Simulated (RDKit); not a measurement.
A run for RDKit: UFF on planar NH3 (SMILES N), the saddle point of ammonia's umbrella inversion and not its pyramidal minimum. The geometry is a B3LYP-D3(BJ)/def2-TZVP stationary point, held fixed.

```python
from rdkit import Chem
from rdkit.Chem import AllChem, rdDetermineBonds

blocks = [
'''4

N     0.00000013    0.00000000   -0.00000000
H     0.99743971   -0.00000000    0.00000000
H    -0.49871992    0.86380818    0.00000000
H    -0.49871992   -0.86380818    0.00000000
''',
]
mol = None
for b in blocks:
    f = Chem.MolFromXYZBlock(b)
    rdDetermineBonds.DetermineBonds(f, charge=0)
    mol = f if mol is None else Chem.CombineMols(mol, f)
Chem.SanitizeMol(mol)
print(Chem.MolToSmiles(Chem.RemoveHs(mol)))
ff = AllChem.UFFGetMoleculeForceField(mol, vdwThresh=100.0, ignoreInterfragInteractions=False)
e = ff.CalcEnergy()
print(f'UFF energy {e:.6f} kcal/mol')
```

The log:

```
N
UFF energy 10.667946 kcal/mol
```

The run finished.

Cost: roughly 0.03 core-seconds.
